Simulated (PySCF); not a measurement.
Intended: CH4AlClSe (SMILES [CH3][Al]([Cl])[SeH]), singlet, at a GFN2-xTB geometry (such geometries of metal compounds can be far from the true shape), B3LYP/6-31G, IEF-PCM(water) (PySCF).

Input for PySCF:
```python
from pyscf import gto, scf, dft, solvent

mol = gto.Mole()
mol.atom = '''
    Al    0.24920728   -0.24794525    0.70596465
    Cl    2.23958066    0.11790697    0.71101454
    C    -0.77026390   -1.06851441    2.19926112
    H    -1.15692454   -2.05842947    1.93930134
    H    -1.63726037   -0.46914785    2.49197457
    H    -0.14195835   -1.19084681    3.08496580
    Se   -0.92911104    0.33762532   -1.21560858
    H    -2.16506367   -0.13088059   -0.64590428
'''
mol.basis = '6-31g'
mol.verbose = 4
mol.build()

mf = dft.RKS(mol)
mf.xc = 'b3lyp'
mf = mf.PCM()
mf.with_solvent.method = 'IEF-PCM'
mf.with_solvent.eps = 1.78
mf.kernel()
```

Output, abridged:

```
PySCF version 2.14.0

[INPUT] verbose = 4
[INPUT] num. atoms = 8
[INPUT] num. electrons = 74
[INPUT] charge = 0
[INPUT] spin (= nelec alpha-beta = 2S) = 0
[INPUT] symmetry False subgroup None
[INPUT] Mole.unit = angstrom
[INPUT] Symbol           X                Y                Z      unit          X                Y                Z       unit  Magmom
[...]
nuclear repulsion = 361.387963331587
number of shells = 38
number of NR pGTOs = 220
number of NR cGTOs = 70
basis = 6-31g
ecp = {}

******** <class 'pyscf.solvent._attach_solvent.PCMRKS'> ********
method = PCMRKS
initial guess = minao
damping factor = 0
level_shift factor = 0
DIIS = <class 'pyscf.scf.diis.CDIIS'>
diis_start_cycle = 1
diis_space = 8
diis_damp = 0
SCF conv_tol = 1e-09
SCF conv_tol_grad = None
SCF max_cycles = 50
direct_scf = True
direct_scf_tol = 1e-13
XC library pyscf.dft.libxc version 7.1.2
    S. Lehtola, C. Steigemann, M. J. T. Oliveira, and M. A. L. Marques,  SoftwareX 7, 1–5 (2018)
XC functionals = b3lyp
    P. J. Stephens, F. J. Devlin, C. F. Chabalowski, and M. J. Frisch,  J. Phys. Chem. 98, 11623 (1994)
radial grids:
    Treutler-Ahlrichs [JCP 102, 346 (1995); DOI:10.1063/1.469408] (M4) radial grids

becke partition: Becke, JCP 88, 2547 (1988); DOI:10.1063/1.454033
pruning grids: <function nwchem_prune>
grids dens level: 3
symmetrized grids: False
atomic radii adjust function: <function treutler_atomic_radii_adjust>
small_rho_cutoff = 0
******** <class 'pyscf.solvent.pcm.PCM'> (In testing) ********

WARN: PCM is an experimental feature. It is still in testing.
Features and APIs may be changed in the future.

lebedev_order = 29 (302 grids per sphere)
eps = 1.78
frozen = False
Set gradient conv threshold to 3.16228e-05
Initial guess from minao.
tot grids = 111840
PCM E_diel = -0.000346582079308947
Solvent Energy = -0.000346582079308947
init E= -3143.72913570106
[...]
PCM E_diel = -0.00794954959421071
Solvent Energy = -0.00794954959421071
cycle= 1 E= -3144.34579963731  delta_E= -0.617  |g|= 0.507  |ddm|= 2.64
[...]
PCM E_diel = -0.0013539170523142
Solvent Energy = -0.0013539170523142
cycle= 2 E= -3144.32688909134  delta_E= 0.0189  |g|= 0.584  |ddm|=  1.5
[...]
PCM E_diel = -0.00346034962136556
Solvent Energy = -0.00346034962136556
cycle= 3 E= -3144.42547048775  delta_E= -0.0986  |g|= 0.0242  |ddm|= 0.752
[...]
PCM E_diel = -0.00376246568966839
Solvent Energy = -0.00376246568966839
cycle= 4 E= -3144.42561226801  delta_E= -0.000142  |g|= 0.014  |ddm|= 0.0571
[...]
PCM E_diel = -0.00367151532944482
Solvent Energy = -0.00367151532944482
cycle= 5 E= -3144.42567113515  delta_E= -5.89e-05  |g|= 0.00235  |ddm|= 0.0195
[...]
PCM E_diel = -0.0036677925755122
Solvent Energy = -0.0036677925755122
cycle= 6 E= -3144.42567208108  delta_E= -9.46e-07  |g|= 0.000347  |ddm|= 0.00256
[...]
PCM E_diel = -0.00366744614290642
Solvent Energy = -0.00366744614290642
cycle= 7 E= -3144.42567210492  delta_E= -2.38e-08  |g|= 0.000117  |ddm|= 0.000595
[...]
PCM E_diel = -0.00366787685413367
Solvent Energy = -0.00366787685413367
cycle= 8 E= -3144.42567210964  delta_E= -4.72e-09  |g|= 2.36e-05  |ddm|= 0.000245
[...]
PCM E_diel = -0.00366786929703904
Solvent Energy = -0.00366786929703904
cycle= 9 E= -3144.42567210986  delta_E= -2.19e-10  |g|= 2.18e-06  |ddm|= 5.3e-05
[...]
PCM E_diel = -0.00366787745223233
Solvent Energy = -0.00366787745223233
Extra cycle  E= -3144.42567210986  delta_E= -2.73e-12  |g|= 2.34e-06  |ddm|= 8.96e-06
converged SCF energy = -3144.42567210986
```

Question: Why isn't this the intended calculation, and what should change?

Answer: The optical dielectric constant of water was typed for the static one. The run ends without an error, but with the wrong result: -3144.42567 Eh against -3144.43349 Eh for the correct input (4.90 kcal/mol). Mend: 78.3553.
```diff
 mf.with_solvent.method = 'IEF-PCM'
-mf.with_solvent.eps = 1.78
+mf.with_solvent.eps = 78.3553
 mf.kernel()
```
